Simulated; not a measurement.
Reactions of CH₆SSeSi (`SC[SiH2][SeH]`).

Program: an electronic-structure code. Geometries: PBE0-D4/def2-TZVP. ΔE: electronic, gas phase. CCSD(T)/CBS is the MP2 limit (def2-TZVPP, def2-QZVPP) plus CCSD(T) − MP2 in def2-TZVPP, frozen cores. This one scheme is used for every species. For Se outer-core shells are correlated without core-valence functions, which leaves a few kJ/mol of doubt a bond. Scalar relativity is left out up to krypton. Each species was taken in one conformer, which may not be the lowest.

Task: Order these by ΔE at CCSD(T)/CBS, lowest first. (An estimate is asked.)
A. `SC[SiH2][SeH]` + `NC=O` → `N[SiH2][SeH]` + `O=CCS`
B. `SC[SiH2][SeH]` + `C=CF` → `C=C(F)[SiH2][SeH]` + CH₃SH
C. `SC[SiH2][SeH]` + `C[CH2][Al]([Cl])[Cl]` → `[Cl][Al]([Cl])[SeH]` + `CC[SiH2]CS`
D. `SC[SiH2][SeH]` + PH₃ → `P[SiH2][SeH]` + CH₃SH
E. `SC[SiH2][SeH]` + CH₃OH → `CO[SiH2][SeH]` + CH₃SH

Result: E (-0.99 eV), C (-0.58 eV), D (-0.27 eV), A (-0.12 eV), B (0.00 eV).

Largest T1 diagnostic: 0.016, for `NC=O`.

Wall-clock times of runs on species here: PBE0-D4/def2-TZVP vibrational analysis (12 runs), 7 s to 3.2 min each. They ran on 2 to 4 threads of various AMD EPYC, Arm Neoverse and Intel Xeon processors (where recorded). Some shared hosts; development build.
